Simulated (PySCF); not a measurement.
Some computed properties have been withheld. Give your best values.

C2H9NO3Si3.
Structure used (PBE0-D3(BJ)/def2-SVP), in Å, numbered top down from 1:
```
atom  x, y, z in Å
C1    -3.8446   -0.2581   -0.0646
N2    -2.5540   -0.1635   -0.6831
C3    -1.5140   -0.1288    0.0461
Si4    0.1469    0.0086   -0.8083
O5     0.9141    1.3988   -0.3018
Si6    2.4146    1.6946    0.3469
O7     3.1619    0.2249    0.5659
Si8    2.6655   -1.3346    0.2706
O9     1.1212   -1.2599   -0.3376
H10   -4.3608   -1.1556   -0.4428
H11   -3.8126   -0.2965    1.0426
H12   -4.4578    0.6023   -0.3786
H13   -1.5866   -0.1714    1.1585
H14   -0.0185    0.0182   -2.2800
H15    2.2565    2.3735    1.6591
H16    3.2166    2.5193   -0.5938
H17    2.6535   -2.1035    1.5417
H18    3.5714   -1.9575   -0.7296
```

```csv
property,level,value
"rotational constants A, B, C",PBE0-D3(BJ)/def2-SVP,?
dipole moment,CAM-B3LYP/def2-SVPD,1.49 D
HOMO energy,CAM-B3LYP/def2-SVPD,?
LUMO energy,CAM-B3LYP/def2-SVPD,?
lowest singlet excitation,TDDFT CAM-B3LYP/def2-SVPD,?
lowest triplet excitation (Tamm–Dancoff),TDA CAM-B3LYP/def2-SVPD,?
static isotropic polarisability,CAM-B3LYP/def2-SVPD,?
vertical ionisation energy,ΔSCF CAM-B3LYP/def2-SVPD,9.48 eV
electronic spatial extent ⟨r²⟩ about the centre of nuclear charge,CAM-B3LYP/def2-SVPD,2401 bohr²
13C chemical shifts (computed TMS as zero) by class,GIAO PBE0/pcSseg-1,"179.6 (C3), 57.5 (C1) ppm"
1H chemical shifts (computed TMS as zero) by class,GIAO PBE0/pcSseg-1,"8.38 (H13), 5.27 (H16/H18), 5.24 (H15/H17), 4.93 (H14), 3.70 (H10/H11/H12) ppm"
"isotropic shieldings of nuclei other than C and H, by class",GIAO PBE0/pcSseg-1,?
core binding energies,"ΔSCF SCAN, pcX-2 on the ionised atom, pcseg-1 elsewhere, spin-free X2C, 2p3/2 from a spin–orbit splitting computed afterwards within the 2p shell","Si2p3/2 107.8 (Si4), Si2p3/2 108.1 (Si6/Si8), C1s 291.2 (C3), C1s 291.6 (C1), N1s 405.0 (N2), O1s 537.9 (O5/O9), O1s 538.0 (O7), Si1s 1847.9 (Si4), Si1s 1848.2 (Si6/Si8) eV"
```

Gas-phase values; electronic properties from PySCF, density fitting. Isolated species at its PBE0-D3(BJ)/def2-SVP geometry (one conformer only). NMR classes are plain means over equivalent atoms (diastereotopic ones count apart unless rotation or inversion swaps them), as if these changed places fast; in this geometry the members of some classes differ.

Q: The isotropic shieldings of nuclei other than C and H, by class?

A: -192 (N2), 244 (O5/O9), 251 (O7), 385 (Si6/Si8), 391 (Si4) ppm.

Q: The lowest singlet excitation?

A: 4.39 eV (282 nm, f = 0.002).

Q: What is the lowest triplet excitation (Tamm–Dancoff)?

A: 3.56 eV.

Q: What is the HOMO energy?

A: -8.73 eV.

Q: What are the rotational constants A, B, C?

A: 2.039, 0.556, 0.469 GHz.

Q: What is the static isotropic polarisability?

A: 110.3 au.

Q: Give the LUMO energy.

A: 0.09 eV.

The polarisability is 16.35 Å³ as a volume (1 au = 0.148185 Å³), or 1.17 au for each of the 94 electrons. The principal polarisabilities are 97.9, 98.5 and 134.5 au; their mean is the isotropic value. The ΔSCF ionisation energy exceeds −ε(HOMO) by 0.75 eV with CAM-B3LYP.

Time and hardware: 4 timed runs behind this (inputs of 18 atoms) took 77 s to 10 min of wall time each, on one thread of Arm Neoverse N1. Among them: PBE0/pcSseg-1 NMR shielding, 77 s; PBE0-D3(BJ)/def2-SVP geometry optimisation, 3 min; TDDFT CAM-B3LYP/def2-SVPD, 10 min. The times give a sense of scale, and aren't a controlled comparison. The hosts were shared, so the times are rough.
